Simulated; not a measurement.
`N[SiH](S)[GaH2]` and `C[SiH](N)[GaH2]` differ in one atom or group.

PBE0-D4/def2-TZVP geometries, multiplicity 1. Each molecule was computed in one conformer, which needn't be the lowest.

Scalar relativity is left out up to krypton.

| property | `N[SiH](S)[GaH2]` |
| --- | --- |
| zero-point energy (PBE0-D4/def2-TZVP) / kJ/mol | 154.8 |
| HOMO–LUMO gap (ωB97M-V/def2-TZVPP) / eV | 9.72 |
| HOMO energy (PBE0/def2-TZVPP) / eV | -6.71 |
| HOMO–LUMO gap (B3LYP/def2-TZVPP) / eV | 5.69 |
| LUMO energy (ωB97M-V/def2-TZVPP) / eV | 1.04 |
| HOMO energy (B3LYP/def2-TZVPP) / eV | -6.52 |

Task: Give the same properties after the change, and the shifts. (An estimate is asked.)

Result: the program gave:
```
                                      property  `C[SiH](N)[GaH2]`  shift
zero-point energy (PBE0-D4/def2-TZVP) / kJ/mol              222.6   67.8
       HOMO–LUMO gap (ωB97M-V/def2-TZVPP) / eV               8.84  -0.88
            HOMO energy (PBE0/def2-TZVPP) / eV              -6.91  -0.20
         HOMO–LUMO gap (B3LYP/def2-TZVPP) / eV               4.61  -1.08
         LUMO energy (ωB97M-V/def2-TZVPP) / eV              -0.17  -1.21
           HOMO energy (B3LYP/def2-TZVPP) / eV              -6.74  -0.22
```

With PBE0 the HOMO falls by 0.20 eV and the LUMO falls by 1.26 eV, so the gap narrows by about 1.06 eV. PBE moves the HOMO by -0.02 eV and ωB97M-V by -0.33 eV. The zero-point energy changes by 67.8 kJ/mol with +6 modes.

B3LYP here is the variant with VWN-RPA as its local correlation; programs differ in this.

Positive LUMOs are unbound, so they and the gaps depend on the basis.

Wall times of runs on species here (10 to 12 atoms): PBE0-D4/def2-TZVPP single point (2 runs), 4.2 to 7 s each on 2 to 4 threads; PBE0-D4/def2-TZVP vibrational analysis (2 runs), 2.3 to 2.8 min each on 2 to 4 threads, plus one NVIDIA H100 GPU for one of the runs. They ran on AMD EPYC 7R13 or Arm Neoverse V1. The hosts and some GPUs were shared with other jobs. The program was a development build.
